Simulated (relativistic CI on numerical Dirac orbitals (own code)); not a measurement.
**Electric-dipole lines of Ac⁹⁺**

These numbers are calculated, not measured: Dirac-Coulomb-Breit CI, KLI orbitals optimised for each configuration, QED by a radiative potential, unscaled Slater integrals (own radial code, finite nucleus).

CI space (outside the closed core [Xe] 4f14): 5d10 6s2, 5d10 6s 6p, 5d10 6s 6d, 5d10 6s 5f, 5d10 6s 6f, 5d9 6s2 5f, 5d10 6p 6d, 5d10 6s 6g, 5d10 6s 7s, 5d10 5f 6d, 5d9 6s2 6p, 5d10 6p2, 5d9 5f 6p2, 5d10 5f2, 5d9 5f3, 5d10 5f 6p, 5d9 5f2 6p. Double excitations out of closed p, d and f shells are left out; levels of such configurations are missing from the list, as are those of other unlisted configurations, and high levels can miss mixing partners. Some configurations lack a partner that the ground configuration has and come out too high, among them 5d9 6s2 6p.

```tsv
λ vac (nm)	Lower	Upper	A (s⁻¹)	E lower (cm⁻¹)	E upper (cm⁻¹)
10.951	5d10 6s2 1S_0 [1]	5d9 6s2 5f 1P°_1 [117]	3.50e+12	0	913136
18.082	5d10 6s 5f 3F°_2 [6]	5d10 6s 6g 3G_3 [115]	5.38e+10	296594	849630
18.134	5d10 6s 5f 3F°_3 [7]	5d10 6s 6g 3G_4 [114]	5.33e+10	298077	849518
18.227	5d10 6s 5f 3F°_4 [8]	5d10 6s 6g 3G_5 [113]	5.87e+10	300759	849390
18.485	5d10 6s 5f 1F°_3 [10]	5d10 6s 6g 1G_4 [116]	5.76e+10	311984	852971
31.063	5d10 6s 6p 3P°_2 [4]	5d10 6s 7s 3S_1 [23]	3.51e+10	198632	520562
32.226	5d10 6s 6p 3P°_0 [2]	5d10 6s 6d 3D_1 [14]	2.99e+10	118128	428441
33.377	5d10 6s 6p 3P°_1 [3]	5d10 6s 6d 3D_2 [13]	4.31e+10	128099	427709
35.455	5d10 6p2 1D_2 [11]	5d10 6s 6f 1F°_3 [59]	2.64e+10	368811	650857
36.090	5d10 5f 6p 3G_3 [17]	5d10 5f 6d 3H°_4 [85]	2.25e+10	451132	728217
36.310	5d10 5f 6p 3G_4 [20]	5d10 5f 6d 3H°_5 [90]	2.16e+10	462328	737734
39.245	5d10 6s 6p 1P°_1 [5]	5d10 6s 6d 1D_2 [22]	3.65e+10	223992	478801
40.758	5d10 6s 5f 1F°_3 [10]	5d10 5f 6p 1D_2 [34]	2.08e+10	311984	557337
41.177	5d10 6s 6d 3D_2 [13]	5d10 6s 6f 3F°_3 [66]	3.18e+10	427709	670565
41.589	5d10 6s 6p 3P°_2 [4]	5d10 6s 6d 3D_3 [16]	2.96e+10	198632	439080
41.661	5d10 6s 6d 3D_1 [14]	5d10 6s 6f 3F°_2 [65]	3.19e+10	428441	668472
41.789	5d10 6s 6p 3P°_2 [4]	5d10 6s 6d 3D_2 [15]	2.23e+10	198632	437932
42.006	5d10 5f 6p 3F_2 [18]	5d10 6p 6d 1F°_3 [75]	2.01e+10	454967	693027
42.409	5d10 6s 6d 3D_3 [16]	5d10 6s 6f 3F°_4 [70]	5.39e+10	439080	674879
42.677	5d10 6s 5f 3F°_4 [8]	5d10 5f 6p 3G_5 [27]	1.51e+10	300759	535076
42.932	5d10 6s 5f 3F°_3 [7]	5d10 5f 6p 3F_4 [25]	1.01e+10	298077	531005
43.295	5d10 6s 6p 1P°_1 [5]	5d10 5f 6p 3F_2 [18]	1.52e+10	223992	454967
43.658	5d10 6s 6d 3D_2 [15]	5d10 6p 6d 3P°_2 [64]	2.08e+10	437932	666984
44.254	5d10 6s 6d 3D_2 [15]	5d10 6s 6f 1F°_3 [62]	1.47e+10	437932	663900
44.644	5d10 6s2 1S_0 [1]	5d10 6s 6p 1P°_1 [5]	1.83e+10	0	223992
45.182	5d10 6p2 3P_1 [12]	5d10 6p 6d 3P°_2 [39]	1.88e+10	368943	590268
46.110	5d10 5f 6p 3F_4 [25]	5d10 5f 6d 3G°_5 [98]	1.41e+10	531005	747878
46.680	5d10 6s 6d 1D_2 [22]	5d10 6p 6d 1F°_3 [75]	3.24e+10	478801	693027
47.097	5d10 5f 6p 3G_5 [27]	5d10 5f 6d 3H°_6 [97]	1.94e+10	535076	747402
61.944	5d10 6s 5f 3F°_4 [8]	5d10 5f 6p 3D_3 [19]	5.69e+09	300759	462195
```

Terms are leading LS components. Brackets give the number of a level in order of energy, since labels repeat. The list gives strong lines, with weight on those to low levels, without lines whose two gauges differ by over a factor of 2.5, among the lowest 200 of 1407 levels, so that lines to higher ones, which can be the strongest, are missing. Levels whose partners in the same complex of configurations lie outside the list can be far off, and so can their lines. Rates are taken at the computed energies, electric ones in the length gauge.

At this charge transitions that keep the count of f electrons are usually good to a few per cent. Levels and lines within the n = 5 or 6 shells can be off by up to 10 % or somewhat more, and those that change n by about 2 %, since core polarisation is missing. Levels that differ in their count of f electrons can be misplaced by several ten thousand cm⁻¹, since the correlation energy of f electrons is missing or only estimated; rates across such gaps can be off by orders of magnitude.

LS names give the leading component of a level, which can be under half, so a name can repeat, a term be missing and a line seem to break the LS rules.

Cost: the run behind this took 2.4 s of wall time on one thread of Arm Neoverse V2. The host was shared with other jobs, which can slow a run.
